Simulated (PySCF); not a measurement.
**Computed properties of H5Si2, SMILES [SiH2][SiH3]**

H5Si2, SMILES [SiH2][SiH3] (connectivity only; charge and spin as stated), charge +1, multiplicity 1. The structure is a stationary point at r2SCAN-D4/def2-TZVP. The multiplicity is an assumed one; other spin states were not compared. The isomer is the one that the SMILES or the coordinates give; other isomers of the formula were not compared. One conformer was computed; it need not be the lowest. All values are computed for the isolated molecule unless a solvent is named; none is compared with measurement here.

**Structure.** The optimised structure has Cs symmetry. All 15 harmonic modes at r2SCAN-D4/def2-TZVP (PySCF) are real, so it is a minimum.

**Vibrations.** The strongest infrared lines (harmonic, unscaled, degenerate partners summed) lie at 792 cm⁻¹ (222 km/mol, H 92 %, Si 8 %), 961 cm⁻¹ (74 km/mol, H 94 %), 913 cm⁻¹ (41 km/mol, H 97 %). The softest mode is at 87 cm⁻¹ and the zero-point energy is 24.6 kcal/mol.

**Electronic structure.** ωB97X/def2-TZVPD (PySCF) places the frontier levels at -16.97 and -7.17 eV, a gap of 9.80 eV and a mean polarisability of 49.8 bohr³. PBE/def2-TZVPD (PySCF) at the same geometry gives -13.53 and -10.28 eV, so its gap is 6.55 eV narrower. An orbital gap is neither the optical nor the fundamental gap.

**Excitations.** TDA-PBE0/def2-SVPD (PySCF) has S1 at 3.85 eV (322 nm, f = 0.009, weak); the most intense of the 10 singlets computed lies at 8.29 eV (f = 0.21). T1 (TDA) is at 2.97 eV, 0.88 eV under S1. TDA-PBE/def2-SVPD (PySCF) puts S1 at 3.63 eV. No vertical singlet excitation falls in the visible range (under 3.1 eV).

**NMR.** GIAO shifts at PBE0/pcSseg-2 (PySCF) (non-relativistic, atoms alike by connectivity averaged): ¹H from 5.1 to 10.0 ppm against TMS; ²⁹Si from -80.2 to 514.8 ppm against TMS.

**Solvation.** SMD-M06-2X/def2-SVP (PySCF) gives -57.1 kcal/mol in water, -56.3 kcal/mol in cyclohexanone, -58.8 kcal/mol in acetonitrile (1 M in both phases, gas-phase geometry); of these solvents acetonitrile holds the molecule best.
